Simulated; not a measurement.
Problem. Name a neutral molecule of C, Cl, Ge, Si and H with HOMO energy (ωB97M-V/def2-TZVPP) between -10.35 and -10.05 eV and HOMO–LUMO gap (PBE/def2-TZVPP) between 5.60 and 5.90 eV (PBE0-D4/def2-TZVP geometry).

Solution. `ClC[SiH2][GeH3]` (-10.27 eV, 5.80 eV). Other molecules can fit too; these were computed, each in one conformer that needn't be the lowest.

Wall times of runs on this molecule (11 atoms): PBE0-D4/def2-TZVPP single point, 4.4 s; PBE0-D4/def2-TZVP relaxation, 28 s. They ran on 4 threads of Arm Neoverse V1. The hosts were shared, and the program was a development build.
